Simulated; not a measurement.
Appearance energy of a fragment ion: SiH(SiH3)2F → [SiH3]+ + SiH(SiH3)F + e⁻

Species: SiH(SiH3)2F, singlet; [SiH3]+ `[SiH3+]`, singlet; SiH(SiH3)F, doublet. 

Shapes, held fixed at every level: PBE0-D4/def2-TZVP. Programs: an electronic-structure code. Electronic energies: no zero-point or thermal term.

```csv
level,kind,ΔE (eV),less CCSD(T)/CBS estimate,core time (sum over the molecules)
SPW92/def2-TZVPP,LDA,+11.82,+0.34,8.7 s
B3LYP-D4/def2-TZVPP,global hybrid,+11.38,-0.10,25 s
PBE0-D4/def2-TZVPP,global hybrid,+11.47,-0.01,19 s
wB97X-V/def2-TZVPP,range-separated hybrid,+11.44,-0.04,46 s
MP2/def2-SVP,perturbation theory,+11.00,-0.48,–
MP2/def2-TZVPP,perturbation theory,+11.23,-0.25,–
CCSD(T)/def2-SVP,coupled cluster or CI,+11.06,-0.42,16 s
CCSD(T)/CBS estimate,coupled cluster or CI,+11.48,0.00,7.5 min
```

The highest level, CCSD(T)/CBS estimate, gives ΔE = +11.48 eV; the levels span +11.00 to +11.82. The column of differences is taken from that level and isn't an error. No measured value is set beside it here. Open shells run unrestricted unless RO is named. The CBS estimate extrapolates MP2 from def2-TZVPP and def2-QZVPP and adds CCSD(T) − MP2 in the triple-zeta set, cores frozen. The onset seen in experiment also holds zero-point changes and kinetic shifts. Core time is wall time times threads, on shared x86 and Arm servers, and rough.

Cost: 21 of the runs behind this (inputs of 4 to 11 atoms) took 0.15 s to 1.9 min of wall time each (median 2.3 s), on 2 to 4 threads of Arm Neoverse V2 (where recorded), plus one NVIDIA H100 GPU for one of the runs. Some hosts and some GPUs were shared, and the program was a development build.
